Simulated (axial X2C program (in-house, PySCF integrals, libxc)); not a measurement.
## Testing model relations on NhCl

A bond curve at the PBE0 level, with spin–orbit coupling, was computed with an axial X2C code built on PySCF integrals (basis Nh dyall-v2z [12s14p11d7f], Cl dyall-v2z [6s6p1d] (cores contracted in-house)) for the state Ω = 0 (closed shell). Its fit gives Re = 2.5736 Å, ωe = 267.2 cm⁻¹, ωexe = 0.875 cm⁻¹ and αe = 3.490e-04 cm⁻¹; the masses are 286.0000 and 34.9689 u. Two-component means X2C with spin–orbit coupling and atomic mean-field Coulomb and Gaunt terms.

(1) Find the reduced mass, Be and the force constant.

(2) Estimate the centrifugal constant by the Kratzer relation.

(3) A Morse curve ties αe to the other constants (Pekeris). How well does that hold?

(4) Where do the fundamental and the first overtone lie?

(5) Estimate De from a Morse curve and compare with the computed well depth of 2.451 eV to Nh + Cl.

One determinant describes the state; a PBE0 search over occupations chose it and may have missed a lower one. Dissociation energies refer to the lowest single-determinant-based atoms at the same level and basis. The 2c atoms are single determinants rather than J levels; their spin–orbit lowering is only partly caught, and De is too large by that part. This holds for PBE0. Without a current term, density functionals place determinants with orbital angular momentum somewhat too high.

## Answers

(1) From the PBE0 values: μ = 31.1591 u. Be = 16.8576/(μ Re²) = 0.08168 cm⁻¹. k = 5.8918×10⁻⁷ μ ωe² = 1.31 mdyn/Å.

(2) D = 4Be³/ωe² = 3.05e-08 cm⁻¹.

(3) αe(Morse) = 6Be²/ωe × (√(ωexe/Be) − 1) = 3.405e-04 cm⁻¹; the PBE0 curve gives 3.490e-04 cm⁻¹, a ratio of 0.98.

(4) ν(1←0) = ωe − 2ωexe = 265.4 cm⁻¹; ν(2←0) = 2ωe − 6ωexe = 529.1 cm⁻¹.

(5) De(Morse) = ωe²/(4ωexe) = 2.529 eV against 2.451 eV computed, a ratio of 1.03. For De the Morse form works well here.

A run of the calculation behind this (2 atoms in its input) took 4.6 s of wall time on one thread of Intel Xeon at 2.3 GHz. The host was shared with other jobs.
